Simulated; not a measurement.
Kinetic energies: the exact non-interacting value of the Kohn-Sham orbitals and orbital-free approximations, as 100 (|E| - |E exact|)/|E exact|, negative where the magnitude is too small. Species: Mc [Rn] 5f14 6d10 7s2 7p3; Mg+ [Ne] 3s1; Fr [Rn] 7s1; Ba+ [Xe] 6s1; B2+ [He] 2s1. Calculated with a radial shooting solver on a logarithmic mesh with Libxc functionals: non-relativistic Kohn-Sham, PBE, spin-polarised, spherical densities, point nucleus. Every spin shell is full or empty, so the densities are truly spherical. Functionals are evaluated on that one density, not self-consistently.

functional            Mc      Mg+       Fr      Ba+      B2+
exact (hartree)  43582.6  199.333  22474.8  7882.87  23.3362
Thomas-Fermi       -4.10    -7.92    -4.48    -5.15    -9.97
von Weizsacker    -68.68   -33.59   -65.59   -59.95    -4.96
TF + vW           +27.22   +58.48   +29.93   +34.90   +85.07
TF + vW/5          +2.16    +5.36    +2.41    +2.86    +9.04
APBEK              +0.05    +0.21    +0.06    +0.08    +0.35
Thakkar            -0.87    -0.03    -0.79    -0.64    +0.62
Pearson            -0.74    -1.99    -0.80    -0.92    -3.94
LKT               +13.89   +34.25   +15.43   +18.34   +56.23
PG1               +10.79   +28.01   +12.02   +14.38   +48.86
Ernzerhof          -0.45    +0.26    -0.45    -0.44    +3.37

Time and hardware: 5 timed runs behind this needed 0.15 to 0.52 s of wall time each (median 0.37 s), on one thread (processor not recorded).
